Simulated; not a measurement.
Reactions of `CCCCCCCC`.

Computed with an electronic-structure code on PBE0-D4/def2-TZVP structures; ΔE is electronic, products minus reactants. CCSD(T)/CBS adds triple-zeta CCSD(T) − MP2 to the extrapolated MP2 energy (def2 sets, frozen cores). This one scheme is used for every species. Functionals use def2-TZVPP. Triplets are unrestricted, without spin–orbit coupling. One conformer a species, not always the lowest.

| reaction | ωB97M-V (kcal/mol) | CCSD(T)/CBS(def2) (kcal/mol) |
| --- | --- | --- |
| `CCCCCCCC` + tert-butylamine → `CCNC(C)(C)C` + `CCCCCC` | 8.8 | 9.5 |
| `CCCCCCCC` + `CCl` → `CCCCl` + `CCCCCC` | -2.0 | -1.8 |
| `CCCCCCCC` → `CCCCC(C)CC` | -0.8 | -0.9 |
| `CCCCCCCC` + acetylene → `C#CCCCCCCC` + CH₄ | -7.8 | -7.2 |
| `CCCCCCCC` + `C=O` → `CCCC=O` + `CCCCC` | -9.4 | -8.4 |
| `CCCCCCCC` + `CC[SiH2]S` → `CC[SiH2]SC` + `CCCCCCC` | 2.6 | 2.7 |
| `CCCCCCCC` + `C=CCCCC` → `C=CCCCCCCCCCC` + ethane | 0.7 | 1.1 |
| `CCCCCCCC` → `CCCCCCC` + `[CH2]` (triplet) | 104.4 | 103.9 |
| `CCCCCCCC` + CH₃SH → `CCCCSC` + `CCCC` | -0.8 | -0.7 |
| `CCCCCCCC` + `CCC(C)=O` → `CCCC(C)=O` + `CCCCCCC` | 0.9 | 0.7 |

Largest T1 diagnostic: 0.015, for `C=O`.

Wall-clock times of runs on species here: PBE0-D4/def2-TZVP vibrational analysis (12 runs), 1.7 s to 5.1 min each. They ran on 2 to 4 threads of various AMD EPYC, Arm Neoverse and Intel Xeon processors (where recorded). Some shared hosts; development build.
